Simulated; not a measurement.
Bh3+, configuration [Rn] 5f(5/2: 6, 7/2: 7) 6d(3/2: 3, 5/2: 0) 7s2 (not the ground configuration).

All-electron calculation, Dirac Kohn-Sham, BLYP, spin-unpolarised, spherical densities, finite nucleus; Fermi nuclear charge, rms radius 5.97 fm (estimated from 0.836 A^(1/3) + 0.57 fm). Program: a radial shooting solver on a logarithmic mesh with Libxc functionals.

Energy parts (eV):
| part | energy |
|---|---|
| total | -1137195.41 |
| kinetic | 1547415.07 |
| electron-nucleus | -3075084.15 |
| Hartree | 407909.48 |
| exchange-correlation | -17435.80 |

Orbitals (lengths in bohr, moments of r in powers of bohr; <r^-3> diverges for s and p1/2):
| orbital | occ. | eigenvalue (eV) | <r> | <r^4> | <r^-3> |
|---|---|---|---|---|---|
| 1s1/2 | 2 | -169298.7 | 0.01070 | 8.337e-08 | - |
| 2s1/2 | 2 | -33676.29 | 0.04394 | 0.00001033 | - |
| 2p1/2 | 2 | -32737.33 | 0.03454 | 5.526e-06 | - |
| 2p3/2 | 4 | -24345.31 | 0.04705 | 0.00001445 | 62100 |
| 3s1/2 | 2 | -8928.088 | 0.1157 | 0.0003693 | - |
| 3p1/2 | 2 | -8476.315 | 0.1074 | 0.0003014 | - |
| 3p3/2 | 4 | -6468.830 | 0.1297 | 0.0006032 | 16500 |
| 3d3/2 | 4 | -5759.812 | 0.1108 | 0.0003668 | 2980 |
| 3d5/2 | 6 | -5397.449 | 0.1171 | 0.0004400 | 2063 |
| 4s1/2 | 2 | -2505.277 | 0.2487 | 0.007021 | - |
| 4p1/2 | 2 | -2288.150 | 0.2446 | 0.006840 | - |
| 4p3/2 | 4 | -1726.931 | 0.2860 | 0.01250 | 4727 |
| 4d3/2 | 4 | -1387.125 | 0.2780 | 0.01207 | 827.5 |
| 4d5/2 | 6 | -1292.232 | 0.2894 | 0.01403 | 553.6 |
| 4f5/2 | 6 | -845.0582 | 0.2695 | 0.01202 | 148.1 |
| 4f7/2 | 8 | -817.6988 | 0.2749 | 0.01290 | 135.3 |
| 5s1/2 | 2 | -643.9174 | 0.4970 | 0.1063 | - |
| 5p1/2 | 2 | -549.6940 | 0.5074 | 0.1184 | - |
| 5p3/2 | 4 | -394.9340 | 0.5910 | 0.2174 | 1296 |
| 5d3/2 | 4 | -257.2434 | 0.6326 | 0.3042 | 201.0 |
| 5d5/2 | 6 | -234.7320 | 0.6591 | 0.3585 | 131.6 |
| 5f5/2 | 6 | -76.3258 | 0.8061 | 1.014 | 23.81 |
| 5f7/2 | 7 | -72.0958 | 0.8260 | 1.126 | 21.29 |
| 6s1/2 | 2 | -133.4761 | 1.043 | 2.073 | - |
| 6p1/2 | 2 | -101.7381 | 1.126 | 2.904 | - |
| 6p3/2 | 4 | -72.2840 | 1.355 | 6.134 | 232.2 |
| 6d3/2 | 3 | -36.3179 | 1.758 | 19.27 | 22.78 |
| 6d5/2 | 0 | -33.8361 | 1.852 | 23.69 | 14.33 |
| 7s1/2 | 2 | -33.5910 | 2.401 | 57.88 | - |

The highest occupied level is 7s1/2 at -33.591 eV. The configuration is held as typed, so some empty levels lie below it. The density falls to 0.001 e/bohr^3 at r = 3.90 bohr. The electron density at the nucleus is 2.245e+07 e/bohr^3. Summed over all electrons, <r^2> = 57.57 bohr^2, which gives a Langevin (diamagnetic) susceptibility term of -45.6 x 10^-6 cm^3/mol.

Cost: the calculation behind this took 0.16 s of wall time on one thread (processor not recorded).
